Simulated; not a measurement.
Ideal-gas functions of CH3BF2Se (`C[Se]B(F)F`) at 800 K and 1 bar, from a frequency run at PBE0-D4/def2-TZVP.

Molar mass 142.8 g/mol, point group Cs (symmetry number 1), electronic degeneracy 1, moments of inertia 95.285, 219.596, 311.661 u Å². Harmonic wavenumbers (cm⁻¹, unscaled): 65, 101, 151, 309, 340, 552, 614, 627, 922, 939, 1223, 1315, 1407, 1463, 1468, 3090, 3191, 3198.

Use S(trans) = R[1.5 ln M + 2.5 ln T − 1.1517]; rotational temperatures θ = 24.2544 K / I; S(rot) = R[ln(√π/σ · √(T³/θAθBθC)) + 1.5]; for each mode x = 1.438777 ν̃/T, S = R[x/(eˣ − 1) − ln(1 − e⁻ˣ)] and H = RT x/(eˣ − 1); 1 cm⁻¹ = 0.0119627 kJ/mol; R = 8.31446 J/(mol·K).

Question: By hand: the entropy, in J/(mol·K).

Answer: Translation 191.2. Rotation: θ = 0.2545, 0.1105, 0.0778 K, giving 126.1. Vibration, mode by mode: 26.17, 22.51, 19.18, 13.31, 12.53, 8.71, 7.90, 7.74, 5.00, 4.88, 3.26, 2.86, 2.51, 2.32, 2.30, 0.21, 0.18, 0.18, in all 141.7. Electronic 0.0. Sum 459.0 J/(mol·K).

Question: By hand: H − E and G − E in kJ/mol, counted from the electronic energy.

Answer: Zero-point energy ½ × 20975 × 0.0119627 = 125.5; thermal vibration 52.2; translation, rotation and pV give 4 RT = 26.6. H − E = 204.3 kJ/mol, and G − E = 204.3 − 800 × 459.0/1000 = -162.9 kJ/mol.

Vibration gives 31 % of the entropy, 48.7 J/(mol·K) of it from the modes under 150 cm⁻¹: soft modes count most, and the harmonic formula is weakest for them. The sum counts one conformer and one mirror image; others add a mixing term.

Wall-clock times of runs on this molecule (8 atoms): PBE0-D4/def2-TZVP relaxation, 24 s; PBE0-D4/def2-TZVP vibrational analysis, 1.8 min. They ran on 4 threads of Arm Neoverse V1. The hosts were shared, and the program was a development build.
